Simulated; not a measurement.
Results of a calculation; reference values are marked as such.
The argon ion Ar3+, configuration [Ne] 3s2 3p3.

Code: a radial shooting solver on a logarithmic mesh with Libxc functionals. Model: scalar-relativistic Kohn-Sham, exchange-only PBE, spin-polarised, spherical densities, finite nucleus; open shells are filled with parallel spins first; Fermi nuclear charge, rms radius 3.4274 fm.

Energy parts (eV):
part                  energy
total             -14301.749
kinetic            14393.514
electron-nucleus  -33475.249
Hartree             5568.442
exchange            -788.456

Orbitals (lengths in bohr, moments of r in powers of bohr; <r^-3> diverges for s and p1/2; r(max) is where P^2 peaks):
1s up: occ. 1; eigenvalue (eV) -3169.602; r(max) 0.05606
1s down: occ. 1; eigenvalue (eV) -3168.830; r(max) 0.05606
2s up: occ. 1; eigenvalue (eV) -343.6506; r(max) 0.3382
2s down: occ. 1; eigenvalue (eV) -342.8797; r(max) 0.3384
2p up: occ. 3; eigenvalue (eV) -277.0024; <r^-3> 127.5; r(max) 0.2801
2p down: occ. 3; eigenvalue (eV) -275.9379; <r^-3> 127.4; r(max) 0.2805
3s up: occ. 1; eigenvalue (eV) -66.4182; r(max) 1.132
3s down: occ. 1; eigenvalue (eV) -60.9105; r(max) 1.129
3p up: occ. 3; eigenvalue (eV) -50.7378; <r^-3> 14.32; r(max) 1.195
3p down: occ. 0; eigenvalue (eV) -45.4976; <r^-3> 13.96; r(max) 1.198

The highest occupied level is 3p up at -50.738 eV. The electron density at the nucleus is 4362 e/bohr^3 (large components only).

Time and hardware: the calculation behind this took 0.11 s of wall time on one thread (processor not recorded).
